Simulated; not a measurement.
Question: The berkelium ion Bk8+ is in [Rn] 5f3. All-electron calculation, scalar-relativistic Kohn-Sham, r2SCAN, spin-polarised, spherical densities, finite nucleus; meta-GGA in the generalised Kohn-Sham scheme; Fermi nuclear charge, rms radius of each element as measured or else 0.836 A^(1/3) + 0.57 fm. Program: a radial shooting solver on a logarithmic mesh with Libxc functionals. Open shells are filled with parallel spins first. One electron is removed from 6s, 5d, 5f, 6p in turn, with full relaxation. Which removal costs least, and what does each cost?

Answer: 5f 133.36 eV; 6p 134.64 eV; 6s 174.28 eV; 5d 260.08 eV. The 5f electron leaves first.

Time and hardware: 5 timed runs behind this needed 0.24 to 0.31 s of wall time each (median 0.27 s), on one thread (processor not recorded).
